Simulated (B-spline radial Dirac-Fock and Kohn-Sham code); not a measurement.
Calculated with a radial B-spline solver, using Dirac-Fock energy differences between relaxed states, corrected for Breit and QED terms. Free atoms and ions in their tabulated ground configurations, energies from the vacuum level.

Q: Order these levels by binding energy, lowest first.
A. Ra⁴⁺ 3p3/2
B. Pa³⁺ 3s
C. Ru³⁺ 2s
D. Au⁶⁺ 3p3/2
E. Rh⁵⁺ 2s
F. Pb⁷⁺ 3s

A: D (2852.0 eV), C (3278.6 eV), E (3507.8 eV), A (3839.1 eV), F (3970.8 eV), B (5401.1 eV).
